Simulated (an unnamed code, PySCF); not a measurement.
In(Cl)3(SH2) (Cl₃H₂InS), SMILES S.[Cl][In]([Cl])[Cl] (of its parts, which are bonded in the computed structure), neutral, multiplicity 1.

The structure is a stationary point at B3LYP-D3(BJ)/def2-SVP. The structure was generated by enumeration; whether it is a known compound was not checked. The def2 effective core potentials stand for the cores of In; spin–orbit coupling is left out.

Vertical ionisation energy (IE) and electron affinity (EA) in eV. Rows of orbital energies are one-electron estimates. Where ΔSCF, EOM or ADC give a negative EA the extra electron is unbound and the value depends on the basis.

```json
[
 {"level": "−ε(HOMO), −ε(LUMO), B3LYP/def2-TZVP (PySCF)", "IE": "___", "EA": "___"},
 {"level": "−ε(HOMO), −ε(LUMO), PBE/def2-TZVP (PySCF)", "IE": "7.50", "EA": "3.34"},
 {"level": "ΔSCF, PBE/def2-SVPD (unnamed code), final states of multiplicity 2 and 2", "IE": "10.17", "EA": "1.22"}
]
```

Question: What belongs in the gaps? (An estimate is asked for; the answer gives what the named calculation found.)

Answer: 
- −ε(HOMO), −ε(LUMO), B3LYP/def2-TZVP (PySCF), IE: 8.64
- −ε(HOMO), −ε(LUMO), B3LYP/def2-TZVP (PySCF), EA: 2.77

Question: What vertical singlet–triplet gap does ΔSCF give with PBE/def2-SVPD (unnamed code)? (Estimate from the structure and the level; the computed values follow.)

Answer: 4.16 eV (triplet above singlet where positive).
